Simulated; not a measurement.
Species: Cf2+. Configuration: [Rn] 5f10.

Calculated with a radial shooting solver on a logarithmic mesh with Libxc functionals: scalar-relativistic Kohn-Sham, PBEsol, spin-polarised, spherical densities, finite nucleus; open shells are filled with parallel spins first (spin-orbit coupling, left out, can overturn this in heavy ions); Fermi nuclear charge, rms radius 5.84 fm (estimated from 0.836 A^(1/3) + 0.57 fm).

Energy parts (eV):
total: -895381.14
kinetic: 1082175.30
electron-nucleus: -2292428.04
Hartree: 329076.71
exchange-correlation: -14205.11

Orbitals (lengths in bohr, moments of r in powers of bohr):
| orbital | occ. | eigenvalue (eV) | <1/r> |
|---|---|---|---|
| 1s up | 1 | -135457.8 | 137.9 |
| 1s down | 1 | -135457.8 | 137.9 |
| 2s up | 1 | -25973.88 | 32.57 |
| 2s down | 1 | -25973.86 | 32.57 |
| 2p up | 3 | -21079.02 | 26.20 |
| 2p down | 3 | -21079.00 | 26.20 |
| 3s up | 1 | -6699.142 | 11.93 |
| 3s down | 1 | -6698.638 | 11.93 |
| 3p up | 3 | -5359.922 | 10.16 |
| 3p down | 3 | -5359.390 | 10.16 |
| 3d up | 5 | -4306.463 | 9.354 |
| 3d down | 5 | -4306.039 | 9.355 |
| 4s up | 1 | -1777.618 | 5.228 |
| 4s down | 1 | -1777.279 | 5.228 |
| 4p up | 3 | -1341.126 | 4.519 |
| 4p down | 3 | -1340.832 | 4.519 |
| 4d up | 5 | -940.2047 | 4.079 |
| 4d down | 5 | -939.8776 | 4.079 |
| 4f up | 7 | -529.5381 | 3.741 |
| 4f down | 7 | -529.0406 | 3.741 |
| 5s up | 1 | -416.1472 | 2.407 |
| 5s down | 1 | -414.5926 | 2.411 |
| 5p up | 3 | -277.1723 | 2.053 |
| 5p down | 3 | -275.2020 | 2.057 |
| 5d up | 5 | -141.6173 | 1.720 |
| 5d down | 5 | -139.3171 | 1.723 |
| 5f up | 7 | -19.3147 | 1.147 |
| 5f down | 3 | -17.1161 | 1.131 |
| 6s up | 1 | -71.4418 | 1.020 |
| 6s down | 1 | -69.3662 | 1.013 |
| 6p up | 3 | -39.1705 | 0.7888 |
| 6p down | 3 | -37.6830 | 0.7782 |

The highest occupied level is 5f down at -17.116 eV. Summed over all electrons, <r^2> = 53.93 bohr^2, which gives a Langevin (diamagnetic) susceptibility term of -42.7 x 10^-6 cm^3/mol. The density falls to 0.001 e/bohr^3 at r = 3.56 bohr. For comparison, the ionisation energy in NIST's Atomic Spectra Database is 22.4 eV (semi-empirical). In exact Kohn-Sham theory the highest level is minus the ionisation energy, but local and semilocal functionals leave it too shallow, through self-interaction and a potential that decays too fast; potentials with the right tail come closer. The electron density at the nucleus is 1.147e+07 e/bohr^3 (large components only). Spin moment in Bohr magnetons: 4. The spin density at the nucleus is -12.51 e/bohr^3 (1s 0.02, 2s -2.58, 3s -15.35, 4s 13.35, 5s -53.98, 6s 46.02).

The calculation behind this took 0.39 s (wall time) on one thread (processor not recorded).
